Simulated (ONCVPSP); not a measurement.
**Transferability test, ONCV potential for Al**

```
Element                 : aluminium
Generator               : ONCVPSP 4.0.1
Type                    : optimised norm-conserving Vanderbilt (ONCV)
Functional              : PBE
Relativity              : scalar-relativistic
Frozen core             : [He]
Valence charge          : 11
Reference configuration : 2s2 2p6 3s2 3p1
Partial waves           : 2s+3s: rc 0.40 bohr, ncon 5, nbas 8, qcut 29.1 1/bohr, 2 projectors; 2p+3p: rc 1.30 bohr, ncon 5, nbas 10, qcut 12.9 1/bohr, 2 projectors; d scattering state at 0.26 Ha: rc 1.00 bohr, ncon 4, nbas 8, qcut 10.9 1/bohr, 2 projectors, debl 2.1 Ha
Local potential         : polynomial inside 0.35 bohr (lpopt 5, dvloc0 0 Ha)
Core correction         : polynomial model core, fcfact 0.2
```

Energies are relative to the spin-unpolarised reference configuration 2s2 2p6 3s2 3p1; without spin polarisation the order of configurations can differ from experiment. Not all tests gave a result: 1 of 4 tests not solved or not reliable.

```csv
valence configuration,charge,ΔE all-electron (eV),error AE − PS (meV)
2s2 2p6 3s2 3p0,+1,5.761,+0.2
2s2 2p6 3s1 3p0,+2,24.987,+0.4
2s1 2p6 3s2 3p1,+1,120.710,-222
```

Note: ghosts flagged at negative energy: s at -1338.0 eV; GHOST(+) flagged for d at 356.0 eV. A true bound ghost makes a file unfit for plane-wave use.

Timing: the ONCVPSP run behind this took 3.8 s on one thread (processor not recorded).
